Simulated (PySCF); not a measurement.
## Finite-field polarisability of Hg²⁺ (mercury, charge +2)

[Xe] 4f14 5d10, closed-shell 1S. Computed with PySCF 2.14 in x2c-TZVPPall with one added diffuse shell each of s, p, d, f type (12s8p8d4f1g, 113 functions), with scalar relativity by spin-free X2C-1e. Frozen: [Xe] 4f14. Energy changes in a uniform field (μhartree):

| axis | F (au) | HF | MP2 | CCSD | CCSD(T) |
| --- | --- | --- | --- | --- | --- |
| x | 0.0052 | -99.400 | -103.226 | -102.289 | -103.022 |
| x | 0.0104 | -397.659 | -412.977 | -409.225 | -412.160 |

(1) Derive α along x at CCSD(T) from the two fields.

(2) And the mean polarisability at each level?

## Answers

(1) With ΔE = −αF²/2 − γF⁴/24, α = −(16 ΔE(F) − ΔE(2F))/(6F²) = 7.620 bohr³.

(2) HF 7.352, MP2 7.635, CCSD 7.565, CCSD(T) 7.620 bohr³.
